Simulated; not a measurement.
Species: the ytterbium ion Yb2+. Configuration: [Kr] 4d10 4f14 5s1 5p6 5d1 (not the ground configuration). Calculated with a radial shooting solver on a logarithmic mesh with Libxc functionals: scalar-relativistic Kohn-Sham, SOGGA, spin-polarised, spherical densities, point nucleus; open shells are filled with parallel spins first (spin-orbit coupling, left out, can overturn this in heavy ions).

Local quantities along the radius. ELF = 1/(1 + alpha^2) is the electron localisation function; alpha = (tau - tau_W)/tau_unif compares the Pauli kinetic energy density with that of the uniform gas (summed over spins). tau is taken from the large components.

| r (bohr) | ELF | alpha |
|---|---|---|
| 0.0009701 | 0.999 | 0.02345 |
| 0.001315 | 0.999 | 0.02467 |
| 0.001782 | 0.999 | 0.02687 |
| 0.002396 | 0.999 | 0.03047 |
| 0.003247 | 0.999 | 0.03663 |
| 0.0044 | 0.998 | 0.04728 |
| 0.005964 | 0.996 | 0.06683 |
| 0.008082 | 0.989 | 0.1059 |
| 0.01095 | 0.964 | 0.1928 |
| 0.01485 | 0.860 | 0.4034 |
| 0.02012 | 0.564 | 0.8793 |
| 0.02705 | 0.337 | 1.402 |
| 0.03666 | 0.434 | 1.142 |
| 0.04968 | 0.689 | 0.6712 |
| 0.06733 | 0.718 | 0.6271 |
| 0.09126 | 0.440 | 1.128 |
| 0.1237 | 0.394 | 1.240 |
| 0.1676 | 0.695 | 0.6631 |
| 0.2272 | 0.621 | 0.7820 |
| 0.3054 | 0.250 | 1.732 |
| 0.4139 | 0.598 | 0.8193 |
| 0.561 | 0.693 | 0.6660 |
| 0.7603 | 0.419 | 1.177 |
| 1.03 | 0.345 | 1.377 |
| 1.396 | 0.514 | 0.9723 |
| 1.893 | 0.394 | 1.240 |
| 2.565 | 0.108 | 2.872 |
| 3.448 | 0.022 | 6.651 |
| 4.674 | 0.004 | 14.98 |
| 6.334 | 0.000 | 60.58 |

On this mesh the ELF has minima near r = 0.027, 0.11, 0.31, 0.89 bohr, which separate the shells, and maxima near 0.058 (0.74), 0.20 (0.73), 0.48 (0.71), 1.4 (0.51).

Self-consistent cycle (total energy in hartree, residual of the potential): 1: -14029.90435, 2e+01; 2: -14048.98966, 6e+00; 3: -14051.57760, 2e+00; 4: -14050.96747, 3e+00; 5: -14052.09404, 4e-01; 6: -14052.11860, 3e-01; 7: -14052.12973, 1e-01; 8: -14052.13338, 3e-02; 9: -14052.13359, 3e-03; 10: -14052.13360, 3e-04; 11: -14052.13360, 3e-05; 12: -14052.13360, 2e-05; 13: -14052.13360, 4e-08; 14: -14052.13360, 6e-08; 15: -14052.13360, 3e-08; 16: -14052.13360, 3e-09.

Time and hardware: the run behind this took 0.35 s of wall time on one thread (processor not recorded).
